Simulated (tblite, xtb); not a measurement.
C$_{5}$H$_{15}$SeSi$_{2}$, charge +1, singlet, at a GFN2-xTB geometry (a state made from the parent by changing its charge). Base run: xtb with GFN1-xTB.

Geometry (Å):
```xyz
23

C      3.6363     0.6090     0.7554
Si     2.0195     0.0239    -0.0155
C      2.2398    -1.1044    -1.5182
Se     0.1360     0.6517     0.8540
Si    -1.9228    -0.3428    -0.4122
C     -1.7846     0.5155    -2.1016
C     -1.5481    -2.2058    -0.3718
C     -3.2729     0.2844     0.7580
H      3.4523     1.1601     1.6749
H      4.2885    -0.2306     0.9900
H      4.1773     1.2658     0.0764
H      1.3488    -1.1371    -2.1400
H      3.0689    -0.7721    -2.1400
H      2.4613    -2.1221    -1.2031
H     -0.9306     0.1699    -2.6785
H     -1.6937     1.5929    -1.9868
H     -2.6741     0.3257    -2.6955
H     -1.3139    -2.5382     0.6365
H     -2.4143    -2.7697    -0.7059
H     -0.7163    -2.4788    -1.0157
H     -4.2637     0.0072     0.4079
H     -3.1480    -0.1261     1.7578
H     -3.2431     1.3688     0.8441
```
Charge +1, spin multiplicity 1.
All else is at xtb's defaults.
Base energy -25.33946 Eh.

Programs used: tblite, xtb; a row that names a program was run with it.

The base run was repeated with changes; each row names its change, and settings that it needs were set with it.

```csv
change,ΔE vs base (mEh),HOMO-LUMO gap (eV),G_solv (kcal/mol),SCF cycles
base,0.000,4.30,-,11
acc = 0.0001,0.000,4.30,-,17
gbsa = toluene,-62.110,4.32,-39.10,11
etemp = 1000,0.000,4.30,-,11
file = coord,0.000,4.30,-,11
gbsa = chcl3,-64.231,4.32,-40.49,11
program = tblite; method = gfn1; option = --spin-polarized,0.006,-,-,-
program = tblite; method = gfn1,0.006,-,-,-
```

ALPB and GBSA are two models with their own fitted parameters for each solvent, which aren't always the measured dielectric constant.
